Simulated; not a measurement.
Basis sets compared for Na21. Total charge 0; doublet. Geometry PBE/def2-SVP. The program on 2 threads of AMD EPYC 7R13 on a shared host and a share (18 GiB) of an NVIDIA H100 80GB HBM3; times are rough, and most runs start from earlier orbitals.

Cartesian coordinates in Å:
```
Na -3.189 0.140 1.615
Na -1.952 2.700 3.649
Na -1.047 -0.885 -4.715
Na -0.654 1.783 -0.102
Na 0.672 2.456 -3.627
Na -2.913 1.713 -3.041
Na -0.638 -2.202 0.914
Na 3.132 -6.286 2.077
Na 1.530 3.084 2.455
Na 1.507 -3.436 3.420
Na -2.771 -1.353 -1.668
Na 0.007 -5.789 0.653
Na -1.808 4.880 -2.266
Na 1.381 4.988 -0.864
Na -1.414 5.183 1.209
Na -0.416 -3.932 -2.390
Na 2.922 1.942 -0.834
Na 1.164 -0.793 -2.045
Na 2.569 -3.459 -0.158
Na 2.272 -0.381 1.725
Na -0.354 -0.353 3.991
```

Single mean-field runs in def2-TZVP are fitted with def2-universal-jkfit. At PBE0/def2-SVP, PBE0/def2-TZVP the charge 0 doublet is spin-contaminated (final ⟨S²⟩ up to 0.92, 0.75 for a pure state). Another isomer (doublet) lies 0.44 eV lower at PBE0/def2-TZVP; other spin states weren't run for this one.

```csv
level,functions,energy (Eh),HOMO (eV),LUMO (eV),wall time
PBE/def2-SVP,315,-3404.7222,-2.62,-2.37,8 s
PBE0/def2-SVP,315,-3405.0055,-2.96,-1.98,11 s
```

Task: Estimate the rows for PBE/def2-TZVP (with forces), PBE0/def2-TZVP.

Result: 
```tsv
level	functions	energy (Eh)	HOMO (eV)	LUMO (eV)	wall time
PBE/def2-TZVP (with forces)	672	-3405.9695	-2.64	-2.38	14 s
PBE0/def2-TZVP	672	-3406.2412	-2.97	-1.98	19 s
```
